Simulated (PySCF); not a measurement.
**Structure from NMR data**

The spectra below were simulated for a compound C8H14OSi.

$^{1}$H NMR (500 MHz, computed): δ 7.02 (m, 1H), 6.08 (d, 1H), 4.59 (m, 2H), 3.42 (m, 2H), 2.66 (m, 2H), 1.31 (m, 2H), 0.83 (m, 2H), 0.44 (m, 2H).

$^{13}$C{$^{1}$H} NMR (computed): δ 162.8, 134.5, 72.1 (2C), 37.2, 18.5 (2C), 8.7.

PySCF 2.14.0 with density-fitted response routines calculation with shieldings: GIAO PBE0/pcSseg-1 and GFN2-xTB structure; relativity neglected, averaged over atoms made equivalent by symmetry, fast rotation or ring inversion, a single conformation, no solvent model.

Scale: $^{1}$H (31.72 ppm), $^{13}$C (186.93 ppm) vs TMS (reference shieldings calculated alike).

Which of these isomers gave the spectra?
A. CC#C[C@@](C)(C=O)[C@H](C)[SiH3]
B. C1=C[Si]2(CC1)CCOCC2
C. C=C(/C=C\O/C=C/C)[SiH2]C
D. C#C[Si@]1(C)C[C@H](OCC)C1
E. C=CCC(=O)/C=C/[SiH](C)C
F. C=C(C)/C=C\C(=O)CC[SiH3]

Answers

B. 

Rings plus π bonds: 3 (2 rings in the answer). 6 carbon signals for 8 carbons: some carbons are equivalent by symmetry or fast rotation. Carbon types of the structure: 2 × CH, 6 × CH2, which accounts for all hydrogens. δC 162.8, 134.5: alkene CH; as expected for a trigonal carbon in a double bond. δC 72.1: sp3 CH2 bonded to O; pulled downfield by the heteroatom. δC 37.2: allylic sp3 CH2; a saturated carbon with 2 carbon neighbours and no heteroatom attached. δH 7.02, 6.08: hydrogen on an alkene CH; attached to an sp2 carbon and in the plane of the double bond. δH 4.59, 3.42: hydrogen on an sp3 CH2 bonded to O; its carbon carries O, hence the downfield position.

The others: CC#C[C@@](C)(C=O)[C@H](C)[SiH3] would give 8 carbon signals, not 6; C=C(C)/C=C\C(=O)CC[SiH3] would give 8 carbon signals, not 6; C#C[Si@]1(C)C[C@H](OCC)C1 would give 7 carbon signals, not 6; C=CCC(=O)/C=C/[SiH](C)C would give 7 carbon signals, not 6; C=C(/C=C\O/C=C/C)[SiH2]C would give 8 carbon signals, not 6.

Shifts are as computed. Against solution values, carbons near 30 ppm lie about +3 ppm off and those near 130 ppm about +5 ppm. Of 1309 compounds with measured shifts, 239 miss one by over three times the rms of a fit or turn the order of signals round; such compounds aren't used in these exercises. Multiplicities follow the n + 1 count of equivalent neighbours, as no J values were calculated; m marks all less simple cases, F and P coupling included.

Time and hardware: 6 timed runs behind this (PBE0/pcSseg-1 NMR shielding; inputs of 24 atoms) needed 72 s to 4.1 min of wall time each (median 2.1 min), on one thread of various Arm Neoverse and Intel Xeon processors. The hosts were shared with other jobs.
